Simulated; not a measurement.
Bh2+, 105 electrons, occupied as [Rn] 5f14 6d4 7s1. Calculated with a radial shooting solver on a logarithmic mesh with Libxc functionals: Dirac Kohn-Sham, PBEsol, spin-unpolarised, spherical densities, point nucleus; open shells fill j = l - 1/2 first.

Normalised radial functions P(r) = r R(r) (large component), r in bohr:

r	6p1/2	6p3/2	6d3/2
0.0007482	0.0259	0.0014	0.0000
0.00119	0.0364	0.0032	0.0001
0.001893	0.0522	0.0073	0.0002
0.00301	0.0761	0.0161	0.0006
0.004787	0.1118	0.0343	0.0017
0.007675	0.1615	0.0693	0.0051
0.01221	0.2139	0.1245	0.0142
0.01941	0.2288	0.1856	0.0375
0.03088	0.1241	0.1877	0.0876
0.04911	-0.1400	0.0270	0.1604
0.0781	-0.3141	-0.2347	0.1768
0.1242	0.0525	-0.1457	-0.0069
0.1975	0.4281	0.3335	-0.2493
0.3142	-0.2880	0.0373	-0.0123
0.4997	-0.4456	-0.5361	0.3796
0.8011	0.8390	0.3619	-0.0746
1.274	0.9846	1.0099	-0.7296
2.026	0.3011	0.5218	-0.7191
3.223	0.0252	0.0849	-0.3151
5.125	0.0003	0.0030	-0.0532
8.152	0.0000	0.0000	-0.0021

6p1/2: eigenvalue -83.470 eV, 4 radial nodes at r = 0.0394, 0.119, 0.274, 0.596 bohr, <r> = 1.15 bohr, 90 % of the charge inside 1.64 bohr. 6p3/2: eigenvalue -55.582 eV, 4 radial nodes at r = 0.0515, 0.143, 0.321, 0.698 bohr, <r> = 1.40 bohr, 90 % of the charge inside 2.01 bohr. 6d3/2: eigenvalue -22.262 eV, 3 radial nodes at r = 0.123, 0.318, 0.766 bohr, <r> = 1.92 bohr, 90 % of the charge inside 2.89 bohr.

The run behind this took 0.24 s on one thread (processor not recorded).
